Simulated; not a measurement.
Consider the redistribution: `CCB(F)Cl` + `[Br][Ag]` → `CCB(Cl)Br` + `[F][Ag]`.

Program: an electronic-structure code. Geometries: PBE0-D4/def2-TZVP. ΔE: electronic, gas phase. CCSD(T)/CBS adds triple-zeta CCSD(T) − MP2 to the extrapolated MP2 energy (def2 sets, frozen cores). DFT in def2-TZVPP. Elements past krypton have def2 core potentials. For Ag, Br outer-core shells are correlated without core-valence functions, which leaves a few kJ/mol of doubt a bond. Scalar relativity is left out up to krypton. One conformer a species, not always the lowest.

| level | ΔE (eV) |
| --- | --- |
| revPBE | 2.09 |
| CAM-B3LYP | 2.31 |

What does CCSD(T)/CBS give? (Estimate.)

Computed: +2.19 eV. The listed levels differ from it by -0.10, 0.12 eV.

Largest T1 diagnostic among the species: 0.023, so the coupled-cluster value is less sure than usual.

At CCSD(T), def2-SVP lies +0.22 eV from the extrapolated value and def2-TZVPP +0.05 eV. From BLYP to BHLYP (50 % exact exchange), in def2-TZVPP and without D4, ΔE moves by +0.30 eV. In def2-TZVPP, CCSD(T) changes the Hartree–Fock value by −0.39 eV (the triples alone add −0.05 eV) and MP2 changes it by −0.42 eV.

CCSD(T)/CBS has its own doubt, a few kJ/mol and more with outer-core shells, so smaller differences from it don't rank the levels.

Wall times of runs on species here (2 to 10 atoms): PBE0-D4/def2-TZVPP single point (4 runs), 0.6 to 4 s each; PBE0-D4/def2-TZVP vibrational analysis (4 runs), 5.5 s to 2.9 min each. They ran on 2 to 4 threads of Arm Neoverse V2 (where recorded). Some hosts were shared with other jobs. The program was a development build.
